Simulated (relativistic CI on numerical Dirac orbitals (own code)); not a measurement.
**Es19+: sensitivity of the levels to the model**

Base calculation: Dirac-Coulomb-Breit CI, separate exchange-only KLI orbitals for each configuration, QED by a radiative potential, unscaled Slater integrals.

CI space (outside the closed core [Xe] 4f14): 5d10 6s2, 5d10 6s 5f, 5d10 6s 6p, 5d10 6s 6d, 5d9 6s2 5f, 5d10 6s 6f, 5d10 5f 6d, 5d10 6p 6d, 5d10 5f 5g, 5d10 5f2, 5d9 5f3, 5d10 6p2, 5d9 5f 6p2, 5d10 5f 6p, 5d9 5f2 6p. Double excitations out of closed p, d and f shells are left out; levels of such configurations are missing from the list, as are those of other unlisted configurations, and high levels can miss mixing partners.

The lowest level and the first level of each name with at least 55 % of one term (blank where a level has no safe partner in the second run):

| Level | Base (cm⁻¹) | Shift (cm⁻¹) |
| --- | --- | --- |
| 5d10 6s2 1S_0 | 0 | 0 |
| 5d10 6s 5f 3F°_2 | 143830 | +3012 |
| 5d10 6s 5f 3F°_3 | 148156 | +3083 |
| 5d10 6s 5f 3F°_4 | 167140 | +3877 |
| 5d10 6s 5f 1F°_3 | 177004 | +3796 |
| 5d10 6s 6p 3P°_0 | 218470 | -1950 |
| 5d10 6s 6p 3P°_1 | 235103 | -1893 |
| 5d10 5f2 3H_4 | 319436 | +5981 |
| 5d10 5f2 3F_2 | 330459 | +5919 |
| 5d10 5f2 3H_5 | 340605 | +6816 |
| 5d10 5f2 3F_3 | 347763 | +6705 |
| 5d10 5f2 3H_6 | 356915 | +7304 |
| 5d10 5f2 3P_0 | 363223 | +5919 |
| 5d10 5f2 3F_4 | 371291 | +7570 |
| 5d10 5f2 3P_1 | 375366 | +6605 |
| 5d10 5f2 1I_6 | 379812 | +7279 |
| 5d10 5f2 3P_2 | 392263 | +7330 |
| 5d10 5f 6p 3G_3 | 414501 | +1069 |
| 5d10 5f2 1S_0 | 432008 | +6904 |
| 5d10 6s 6p 3P°_2 | 471803 | +688 |
| 5d10 6s 6p 1P°_1 | 503946 | +717 |
| 5d10 6p2 3P_0 | 536941 | -3618 |

At this charge transitions that keep the count of f electrons are usually good to a few per cent. Terms inside the open d or f shell come out 10 to 20 % too wide with unscaled integrals. Levels that differ in their count of f electrons can be misplaced by several ten thousand cm⁻¹, since the correlation energy of f electrons is missing or only estimated; rates across such gaps can be off by orders of magnitude.

(1) One thing was changed in a second run, which moved the levels as shown. Which?
A. configuration mixing switched off
B. Breit term removed
C. valence Slater integrals scaled by 0.9
D. QED terms removed

## Answers

(1) B. Breit term removed. The Breit term mainly narrows fine-structure intervals, so removing it widens them.

LS names give the leading component of a level, which can be under half, so a name can repeat, a term be missing and a line seem to break the LS rules.

Of two timed runs behind this, the shorter took 2.5 s of wall time and the longer 3.2 s, on one thread of Arm Neoverse N1. The hosts were shared with other jobs, which can slow a run.
